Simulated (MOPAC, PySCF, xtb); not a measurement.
Stepwise substitution at one centre (Ga OH-H). Isolated molecules, 0 K electronic values unless said otherwise. One relaxed conformer stands for each flexible species; it need not be the lowest. The end member Ga(OH)₃ is planar with one OH turned against the other two, not the threefold-symmetric conformer, and this enters every value below. Strings in code marks are SMILES.

Quantity: redistribution energy (mixed species minus the weighted end members), in kcal/mol. Semi-empirical values (MOPAC) are differences of heats of formation.

Level 1: CAM-B3LYP-D3(BJ)/def2-TZVP (PySCF)
Level 2: PBE/6-31G* // CAM-B3LYP-D3(BJ)/def2-TZVP (PySCF)
Level 3: GFN2-xTB (xtb)
Level 4: PM3 // CAM-B3LYP-D3(BJ)/def2-TZVP (MOPAC)

```json
[
 {"species": "2 of 3 OH replaced by H: `[OH][GaH2]`", "level 2": "-3.93", "level 3": "-12.2", "level 4": "10.8"},
 {"species": "1 of 3 OH replaced by H: `[GaH]([OH])[OH]` (H–O–Ga–O torsion 0°, O–Ga–O–H torsion 0°)", "level 2": "-4.19", "level 3": "-11.7", "level 4": "3.24"}
]
```

### Question
What does level 1 give for each?

### Answer

- 2 of 3 OH replaced by H: `[OH][GaH2]`: -3.08
- 1 of 3 OH replaced by H: `[GaH]([OH])[OH]` (H–O–Ga–O torsion 0°, O–Ga–O–H torsion 0°): -3.77
